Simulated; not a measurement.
Consider the redistribution: `C[Si@@H](O)[Si@H](O)Cl` + `O[SiH2][CH2][GeH2][OH]` → `[OH][GeH2][CH2][SiH](O)Cl` + `C[SiH](O)[SiH2]O`.

Computed with an electronic-structure code on PBE0-D4/def2-TZVP structures; ΔE is electronic, products minus reactants. CCSD(T)/CBS is the MP2 limit (def2-TZVPP, def2-QZVPP) plus CCSD(T) − MP2 in def2-TZVPP, frozen cores. For Ge outer-core shells are correlated without core-valence functions, which leaves a few kJ/mol of doubt a bond. Scalar relativity is left out up to krypton. Each species was taken in one conformer, which may not be the lowest.

`C[Si@@H](O)[Si@H](O)Cl`:

```xyz
13

C    -1.393    0.831    1.117
Si   -0.347    0.483   -0.388
O     0.509    1.806   -0.895
Si    1.234   -1.193    0.048
O     2.098   -1.674   -1.261
Cl    0.093   -2.766    0.783
H    -0.782    1.189    1.949
H    -1.904   -0.082    1.435
H    -2.155    1.586    0.902
H    -1.240   -0.007   -1.485
H     0.021    2.566   -1.215
H     2.246   -0.883    1.083
H     1.620   -1.855   -2.072
```

`O[SiH2][CH2][GeH2][OH]`:

Z-matrix (Å, degrees):
```
Si
C 1 1.877
O 1 1.639 2 110.6
H 1 1.492 2 107.3 3 122.9
H 1 1.484 2 110.7 3 -118.6
Ge 2 1.938 1 112.5 3 -57.5
H 2 1.093 1 109.8 3 63.6
H 2 1.095 1 109.8 3 -178.1
H 3 0.969 1 112.6 2 43.0
O 6 1.805 2 103.2 1 38.2
H 6 1.542 2 112.8 1 -78.0
H 6 1.542 2 114.4 1 155.1
H 10 0.959 6 114.4 2 -174.1
```

`[OH][GeH2][CH2][SiH](O)Cl`:

Z-matrix (Å, degrees):
```
Ge
C 1 1.940
O 1 1.805 2 101.8
H 1 1.540 2 113.9 3 -116.1
H 1 1.541 2 113.6 3 116.3
Si 2 1.866 1 113.7 3 -50.3
H 2 1.094 1 109.5 3 -173.4
H 2 1.094 1 107.3 3 70.3
H 3 0.959 1 114.8 2 174.5
O 6 1.625 2 111.2 1 41.6
Cl 6 2.057 2 108.6 1 161.9
H 6 1.480 2 111.0 1 -82.4
H 10 0.973 6 114.8 2 -10.4
```

`C[SiH](O)[SiH2]O`:

Z-matrix (Å, degrees):
```
C
Si 1 1.861
H 1 1.093 2 110.6
H 1 1.093 2 110.2 3 -119.3
H 1 1.092 2 111.2 3 120.6
O 2 1.656 1 108.8 3 177.2
Si 2 2.354 1 114.6 3 -66.5
H 2 1.494 1 108.7 3 56.6
H 6 0.961 2 114.6 1 145.5
O 7 1.667 2 100.3 1 -139.8
H 7 1.493 2 115.3 1 101.1
H 7 1.495 2 113.9 1 -22.1
H 10 0.958 7 118.3 2 178.8
```

```tsv
species	MP2/def2-TZVPP energy (Eh)
`C[Si@@H](O)[Si@H](O)Cl`	-1230.41028
`O[SiH2][CH2][GeH2][OH]`	-2557.78410
`[OH][GeH2][CH2][SiH](O)Cl`	-3016.95931
`C[SiH](O)[SiH2]O`	-771.23596
```

(1) Work out ΔE.

Largest T1 diagnostic among the species: 0.012.

Results:

(1) ΔE = (-3016.95931) + (-771.23596) − (-1230.41028) − (-2557.78410) = -0.00089 Eh = -2.3 kJ/mol. CCSD(T)/CBS gives -2.3 kJ/mol.

Wall-clock times of runs on species here (13 atoms): PBE0-D4/def2-TZVPP single point (4 runs), 3.3 to 4.9 s each on 2 to 4 threads, plus one NVIDIA H100 GPU for 3 of the runs; MP2/def2-QZVPP single point (4 runs), 6.5 to 26 s each on 2 to 4 threads, plus one NVIDIA H100 GPU for 3 of the runs; CCSD(T)/def2-TZVPP single point (4 runs), 8 s to 4.4 min each on 2 to 4 threads, plus one NVIDIA H100 GPU for 3 of the runs; PBE0-D4/def2-TZVP relaxation (4 runs), 61 to 96 s each on 2 to 4 threads, plus one NVIDIA H100 GPU for 3 of the runs. They ran on AMD EPYC 7R13 or Arm Neoverse V2. The hosts and some GPUs were shared, so the times are rough. The program was a development build.
